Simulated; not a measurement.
Born–Oppenheimer molecular dynamics of FGeH5 (7 atoms, charge 0, multiplicity 1). It starts at the highest image of a converged band. Of that band: A vibrational analysis at the climbing image gives 2 clearly imaginary modes (1008i, 193i cm⁻¹): a point of higher order, so a lower path passes nearby.

Theory: RKS revPBE-D4/def2-SVP.

```json
{"ensemble": "NVE (velocity Verlet)", "time step": "0.5 fs", "steps asked": "200", "starting velocities drawn for": "100 K", "seed": "8505"}
```

First frame:

```xyz
7
Properties=species:S:1:pos:R:3
Ge -0.192 0.000 -0.120
H 0.036 -0.003 1.807
H 1.372 0.002 -0.032
H -0.611 1.323 -0.802
H -0.610 -1.323 -0.799
F -1.944 0.003 0.979
H -0.937 -0.001 1.700
```

**Question.** How far do the bonds stretch over the last three quarters of this one trajectory? (Pairs bonded in most of those frames.)

**Answer.** 
```json
{"bond": "Ge1–H2", "mean (Å)": "1.566", "spread (Å)": "0.066", "shortest": "1.46", "longest": "1.66"}
{"bond": "Ge1–H3", "mean (Å)": "1.561", "spread (Å)": "0.025", "shortest": "1.52", "longest": "1.61"}
{"bond": "Ge1–H4", "mean (Å)": "1.551", "spread (Å)": "0.009", "shortest": "1.53", "longest": "1.57"}
{"bond": "Ge1–H5", "mean (Å)": "1.553", "spread (Å)": "0.023", "shortest": "1.52", "longest": "1.59"}
{"bond": "F6–H7", "mean (Å)": "0.936", "spread (Å)": "0.017", "shortest": "0.91", "longest": "0.96"}
```

Mean temperature of the second half: 1861 K. The conserved energy stayed within 0.11 meV per atom of its start (net change 0.096 meV per atom), so the integration is sound. The kinetic energy rose, since the run started high on the potential surface and went downhill. It ends in pieces (FH + GeH4), so much of that is their flight and rotation, not heat. A run of 0.1 ps of so small a system gives no equilibrium averages. The orbitals stay closed-shell, which can raise the energy where a bond breaks towards radicals; this wasn't checked here.

Run time: 7.1 min on 1 thread of Arm Neoverse N1, with other jobs on the host, peak memory 0.12 GiB.
